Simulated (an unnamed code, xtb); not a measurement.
One start relaxed at several levels (xtb for GFN2-xTB, else the unnamed code in def2-TZVP; the unnamed code runs restricted): ethylmethylamine (intended: SMILES CCNC), torsions set: C1-C2-N3-C4 = 60 deg, C2-N3-C4-H11 = 60 deg.

```xyz
13

C      0.2951    -1.2406     0.6307
C      0.4970    -0.5575    -0.7142
N     -0.4804     0.5002    -0.8976
C     -0.4003     1.5270     0.1179
H     -0.7180    -1.6277     0.6995
H      0.9977    -2.0613     0.7458
H      0.4498    -0.5344     1.4445
H      1.5356    -0.1835    -0.7906
H      0.3471    -1.2809    -1.5230
H     -1.4136     0.0952    -0.9010
H      0.5897     1.9790     0.0907
H     -0.5436     1.0631     1.0945
H     -1.1566     2.3216     0.0025
```
Charge 0, spin multiplicity 1.

Bonds are judged by distance (1.2 times the sum of covalent radii, 1.32 for bridging hydrogen, 1.5 where pieces are held stiffly; atoms across a flat four-ring of two O, N, S or halogen bridges, and doubly bridged s-block atoms, are not joined).

```
level        first stationary point  lowering from it (kcal/mol)  final structure  point group  C–C bonds (Å)   C–N bonds (Å)   C–H bonds (Å)  lowest mode (cm⁻¹)  rough cost (core-s, shared machine)
-----------  ----------------------  ---------------------------  ---------------  -----------  -------------  --------------  --------------  ------------------  -----------------------------------
GFN2-xTB                    minimum                          0.0       same bonds           C1          1.533  1.448 to 1.449  1.087 to 1.099                 112                                    -
PBE0-D3(BJ)                 minimum                          0.0       same bonds           C1          1.524  1.446 to 1.450  1.092 to 1.101                 115                                  300
```

PBE0-D3(BJ): Another start of this set ends 1.19 kcal/mol lower at this level (same bonds; that end against this one: another conformation, C–C–N–C torsions 177° against 64°; C1).
